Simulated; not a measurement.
A nudged elastic band was laid between two geometries of Cl$_{3}$H$_{3}$OSn (8 atoms, charge 0, multiplicity 1).

Method: RKS PBE-D4/def2-SVP.

```yaml
movable_images: 5
climbing_image: yes
spring: 5.0 eV/Å²
optimiser: quadratic models (default)
start_path: through a guess of the saddle point
force_threshold: 0.03 eV/Å
iteration_limit: 60
end_points: relaxed
```

Initial state:

```xyz
8
Properties=species:S:1:pos:R:3
Sn 0.148 0.010 0.179
H 0.621 0.320 1.796
Cl 2.168 0.051 -1.069
Cl -1.106 1.674 -0.990
Cl -0.648 -2.174 -0.374
O -2.121 -0.084 1.292
H -2.576 0.543 0.687
H -2.382 -0.970 0.956
```

Final state:

```xyz
8
Properties=species:S:1:pos:R:3
Sn -0.630 -0.112 -0.897
H -0.233 0.387 3.439
Cl 1.613 -0.180 -0.213
Cl -0.991 1.785 -2.211
Cl -1.114 -2.081 -2.087
O -1.855 0.038 0.666
H -2.061 -0.859 1.002
H -0.626 0.391 2.778
```

(1) What changes between the two ends?

(2) Give the energies along the band, and the barrier.

(3) What is the geometry of the highest image?

The band took 32 iterations and of the order of 9 core-minutes.

Answers

(1) Bonds broken: Sn1–H2, O6–H8. Bonds formed: Sn1–O6, H2–H8. Cl3H3OSn becomes Cl3HOSn + H2.

(2) The forces met the threshold. The highest image is number 3 of 0 to 6, 1.62 eV above the first end and 1.01 eV above the last; the last end lies 0.61 eV above the first. Neighbouring images differ by up to 1.3 eV, so the band resolves the path poorly. A vibrational analysis at the climbing image gives one clearly imaginary mode, 1205i cm⁻¹: a first-order saddle point. The orbitals stay closed-shell, which can raise the energy where a bond breaks towards radicals; this wasn't checked here.

| image | path coordinate (Å) | energy (eV) | Sn1–H2 (Å) | O6–H8 (Å) | Sn1–O6 (Å) |
| --- | --- | --- | --- | --- | --- |
| 0 | 0.00 | 0.00 | 1.71 | 0.98 | 2.53 |
| 1 | 1.57 | 0.14 | 1.72 | 0.98 | 2.59 |
| 2 | 3.14 | 0.36 | 1.73 | 0.98 | 2.53 |
| 3 | 4.71 | 1.62 | 2.06 | 1.26 | 2.15 |
| 4 | 6.07 | 0.65 | 2.99 | 2.23 | 1.99 |
| 5 | 7.43 | 0.62 | 4.00 | 2.48 | 1.99 |
| 6 | 8.80 | 0.61 | 4.38 | 2.47 | 1.99 |

(3) 
```xyz
8
Properties=species:S:1:pos:R:3
Sn -0.383 0.018 -0.268
H -0.247 0.919 1.583
Cl 1.853 -0.688 0.004
Cl -0.684 2.062 -1.390
Cl -1.197 -1.613 -1.778
O -1.921 -0.379 1.174
H -2.264 -1.274 1.386
H -1.053 0.325 1.765
```

Time of the run: 2.6 min on 4 threads of Intel(R) Xeon(R) Platinum 8259CL CPU @ 2.50GHz (Skylake/Cascade Lake), with other jobs on the host, peak memory 0.19 GiB.
